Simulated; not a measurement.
Consider the substitution at a C–C bond: `CCCOCC` + `CCC(=O)O` → `CCOCOC(=O)CC` + `CC`.

Calculated with an electronic-structure code (gas phase, PBE0-D4/def2-TZVP geometries, no zero-point term in ΔE). CCSD(T)/CBS adds triple-zeta CCSD(T) − MP2 to the extrapolated MP2 energy (def2 sets, frozen cores). This one scheme is used for every species. DFT in def2-TZVPP. Each species was taken in one conformer, which may not be the lowest.

| level | ΔE (kcal/mol) |
| --- | --- |
| r2SCAN-D4 | 3.8 |
| PBE0 | 5.1 |

(1) What does CCSD(T)/CBS give? (Best estimate.)

Largest T1 diagnostic among the species: 0.014.

Answers

(1) Computed: +4.8 kcal/mol. The listed levels differ from it by -1.0, 0.3 kcal/mol.

In def2-TZVPP, CCSD(T) changes the Hartree–Fock value by +0.9 kcal/mol (the triples alone add −0.4 kcal/mol) and MP2 changes it by +1.7 kcal/mol.

CCSD(T)/CBS has its own doubt, a few kJ/mol and more with outer-core shells, so smaller differences from it don't rank the levels.

Wall times of runs on species here: PBE0-D4/def2-TZVP vibrational analysis (2 runs), 20 s to 1.8 min each. They ran on 2 to 4 threads of Arm Neoverse V1 (where recorded). Some shared hosts; development build.
